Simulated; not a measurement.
Reactions of FH₅OSSi₂ (`O[SiH2][SiH](F)S`).

Calculated with an electronic-structure code (gas phase, PBE0-D4/def2-TZVP geometries, no zero-point term in ΔE). CCSD(T)/CBS is the MP2 limit (def2-TZVPP, def2-QZVPP) plus CCSD(T) − MP2 in def2-TZVPP, frozen cores. This one scheme is used for every species. DFT in def2-TZVPP. B3LYP here is the variant with VWN-RPA as its local correlation; programs differ in this. Elements past krypton have def2 core potentials. For Ge, Sn, Ti outer-core shells are correlated without core-valence functions, which leaves a few kJ/mol of doubt a bond. Scalar relativity is left out up to krypton. Each species was taken in one conformer, which may not be the lowest.

```csv
reaction,CCSD(T)/CBS(def2) (kJ/mol)
`O[SiH2][SiH](F)S` + H₂S → `F[SiH](S)S` + `O[SiH3]`,-74
`O[SiH2][SiH](F)S` → `O[SiH2]S` + `F[SiH]`,186
`O[SiH2][SiH](F)S` + `FB(F)S` → `O[SiH2]B(F)F` + `F[SiH](S)S`,11
`O[SiH2][SiH](F)S` + `C=CCCl` → `O[SiH2][SiH2]S` + `C=C(F)CCl`,?
`O[SiH2][SiH](F)S` + `[OH][Ti]([OH])([OH])[F]` → `O[SiH2][SiH](O)S` + `[OH][Ti]([OH])([F])[F]`,-7
`O[SiH2][SiH](F)S` + `CO[SiH2][S][GeH3]` → `CO[SiH2]S[SiH2]O` + `F[SiH](S)[GeH3]`,-63
`O[SiH2][SiH](F)S` → `O[SiH](F)[SiH2]S`,?
`O[SiH2][SiH](F)S` + `[NH2][SnH2][Cl]` → `N[SiH2][SiH](F)S` + `[OH][SnH2][Cl]`,15
`O[SiH2][SiH](F)S` + `C=C(N)Cl` → `O[SiH2][SiH](F)Cl` + `C=C(N)S`,-51
`O[SiH2][SiH](F)S` + H–F → `F[SiH2][SiH](F)S` + H₂O,?
```

Q: Fill in the missing values. (Best estimate.)

A: The calculation gave: `O[SiH2][SiH](F)S` + `C=CCCl` → `O[SiH2][SiH2]S` + `C=C(F)CCl`: +202.9 kJ/mol; `O[SiH2][SiH](F)S` → `O[SiH](F)[SiH2]S`: -22.2 kJ/mol; `O[SiH2][SiH](F)S` + H–F → `F[SiH2][SiH](F)S` + H₂O: -41.7 kJ/mol.

Largest T1 diagnostic: 0.023, for `[OH][Ti]([OH])([OH])[F]`.

Wall times of runs on species here (2 to 14 atoms): PBE0-D4/def2-TZVPP single point (27 runs), 0.15 to 12 s each on 2 to 4 threads, plus one NVIDIA H100 GPU for 2 of the runs; PBE0-D4/def2-TZVP vibrational analysis (18 runs), 0.8 s to 6.2 min each on 2 to 4 threads, plus one NVIDIA H100 GPU for one of the runs. They ran on various AMD EPYC, Arm Neoverse and Intel Xeon processors (where recorded). Some hosts and some GPUs were shared, so the times are rough. The program was a development build.
